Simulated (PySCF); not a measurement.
Here is a job for PySCF.
```python
from pyscf import gto, scf, mp

mol = gto.Mole()
mol.atom = '''
    C     0.337779   -1.271194    0.508304
    C     1.386194   -0.463923    0.159040
    C     1.157608    0.836010   -0.350830
    C    -0.116734    1.303527   -0.524970
    C    -1.311245    0.518008   -0.206939
    C    -1.064175   -0.865465    0.386034
    H     0.527918   -2.259319    0.905064
    H     2.402560   -0.810937    0.272386
    H     2.004899    1.455624   -0.604686
    H    -0.276319    2.296121   -0.924034
    H    -1.917110    0.447628   -1.123899
    H    -1.955443    1.119933    0.450979
    H    -1.599548   -1.639928   -0.182951
    H    -1.523515   -0.950894    1.383305
'''
mol.basis = '6-31g**'
mol.charge = 1
mol.spin = 1
mol.verbose = 5
mol.build()

mf = scf.UHF(mol)
mf.kernel()

pt = mp.MP2(mf, frozen=6)
pt.kernel()
print('E(MP2) = %.10f' % pt.e_tot)
```

Task: What does this run give for the total energy, SCF-reference Mulliken (on the basis functions themselves) charges in atom order, number of basis functions?

Result: 
The total energy is -232.3528 Eh and the SCF-reference Mulliken (on the basis functions themselves) charges in atom order is C1 -0.01, C2 -0.10, C3 -0.10, C4 -0.01, C5 -0.32, C6 -0.32, H7 0.24, H8 0.25, H9 0.25, H10 0.24, H11 0.22, H12 0.22, H13 0.22, H14 0.22. The number of basis functions comes out as 124.

These values belong to the state on which the SCF converged, which isn't shown to be the lowest.
